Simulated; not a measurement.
Ra XXV, 64 electrons, occupied as [Kr] 4d10 4f14 5s2 5p2. All-electron calculation, Dirac Kohn-Sham, PBE, spin-unpolarised, spherical densities, finite nucleus; open shells fill j = l - 1/2 first; Fermi nuclear charge, rms radius 5.7211 fm. Program: a radial shooting solver on a logarithmic mesh with Libxc functionals.

Normalised radial functions P(r) = r R(r) (large component), r in bohr:

r          4f5/2
0.00186   0.0000
0.002422  0.0000
0.003154  0.0000
0.004107  0.0000
0.005348  0.0000
0.006963  0.0001
0.009067  0.0002
0.01181   0.0006
0.01537   0.0015
0.02002   0.0038
0.02607   0.0093
0.03394   0.0219
0.0442    0.0499
0.05755   0.1083
0.07494   0.2209
0.09758   0.4175
0.1271    0.7181
0.1654    1.1022
0.2154    1.4789
0.2805    1.6974
0.3653    1.6268
0.4756    1.2690
0.6193    0.7748
0.8064    0.3460
1.05      0.1020
1.367     0.0173
1.78      0.0014
2.318     0.0000

4f5/2: eigenvalue -844.75 eV, 0 radial nodes, <r> = 0.372 bohr, 90 % of the charge inside 0.576 bohr.

Cost: the calculation behind this took 0.2 s of wall time on one thread (processor not recorded).
